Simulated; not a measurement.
Results of a calculation; reference values are marked as such.
K3+, 16 electrons, occupied as [Ne] 3s2 3p2 4f2 (not the ground configuration).

Level of theory: non-relativistic Kohn-Sham, r2SCAN, spin-polarised, spherical densities, point nucleus; open shells are filled with parallel spins first; meta-GGA in the generalised Kohn-Sham scheme (a radial shooting solver on a logarithmic mesh with Libxc functionals).

Energy parts (Ry):
total: -1186.01604
kinetic: 1184.97693
electron-nucleus: -2744.27120
Hartree: 435.83841
exchange-correlation: -62.56019

Orbitals (lengths in bohr, moments of r in powers of bohr; <r^-3> diverges for s and p1/2):
orbital  occ.  eigenvalue (Ry)   <r^-3>      <r>
1s up       1        -264.2714        -  0.08155
1s down     1        -264.2021        -  0.08153
2s up       1        -31.31990        -   0.3872
2s down     1        -31.28156        -   0.3870
2p up       3        -26.02001    154.0   0.3488
2p down     3        -25.94218    153.6   0.3488
3s up       1         -6.88838        -    1.148
3s down     1         -6.48269        -    1.157
3p up       2         -5.49518    20.20    1.205
3p down     0         -5.10361    20.04    1.211
4f up       2         -0.98463  0.05327    3.684

The highest occupied level is 4f up at -13.397 eV. The configuration is held as typed, so some empty levels lie below it. Spin moment in Bohr magnetons: 4. The density falls to 0.001 e/bohr^3 at r = 4.95 bohr. The electron density at the nucleus is 4554 e/bohr^3. Virial ratio -V/T = 2.00088.

Run time: the run behind this took 0.11 s of wall time on one thread (processor not recorded).
